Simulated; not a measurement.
Cs2+, 53 electrons, occupied as [Kr] 4d10 5p5 6p2 (not the ground configuration). Calculated with a radial shooting solver on a logarithmic mesh with Libxc functionals: scalar-relativistic Kohn-Sham, revPBE, spin-polarised, spherical densities, finite nucleus; open shells are filled with parallel spins first (spin-orbit coupling, left out, can overturn this in heavy ions); Fermi nuclear charge, rms radius 4.8041 fm.

Unscreened Slater integrals over Kohn-Sham orbitals (cm^-1). They are taken over the spin-up orbitals.

| integral | value |
|---|---|
| F0(6p,6p) | 46715 |
| F2(6p,6p) | 26207 |
| F0(6p,5p) | 57443 |
| F2(6p,5p) | 16695 |
| G0(6p,5p) | 3192.7 |
| G2(6p,5p) | 4465.1 |
| F0(6p,4d) | 61600 |
| F2(6p,4d) | 7887.8 |
| G1(6p,4d) | 1847.4 |
| G3(6p,4d) | 1892.3 |
| F0(6p,4p) | 61965 |
| F2(6p,4p) | 6983.5 |
| G0(6p,4p) | 1187.1 |
| G2(6p,4p) | 1608.1 |
| F0(5p,5p) | 106210 |
| F2(5p,5p) | 57910 |
| F0(5p,4d) | 131400 |
| F2(5p,4d) | 39253 |
| G1(5p,4d) | 11885 |
| G3(5p,4d) | 11435 |
| F0(5p,4p) | 133350 |
| F2(5p,4p) | 35131 |
| G0(5p,4p) | 7037.9 |
| G2(5p,4p) | 9135.7 |
| F0(4d,4d) | 238040 |
| F2(4d,4d) | 121170 |
| F4(4d,4d) | 80816 |
| F0(4d,4p) | 251270 |
| F2(4d,4p) | 128650 |
| G1(4d,4p) | 163750 |
| G3(4d,4p) | 102010 |
| F0(4p,4p) | 267130 |
| F2(4p,4p) | 140440 |

Derived for the open shells (J is the average intra-shell exchange parameter used in DFT+U). 5p: J = F2/5 = 11580 cm^-1. 6p: J = F2/5 = 5241 cm^-1.

The calculation behind this took 0.31 s of wall time on one thread (processor not recorded).
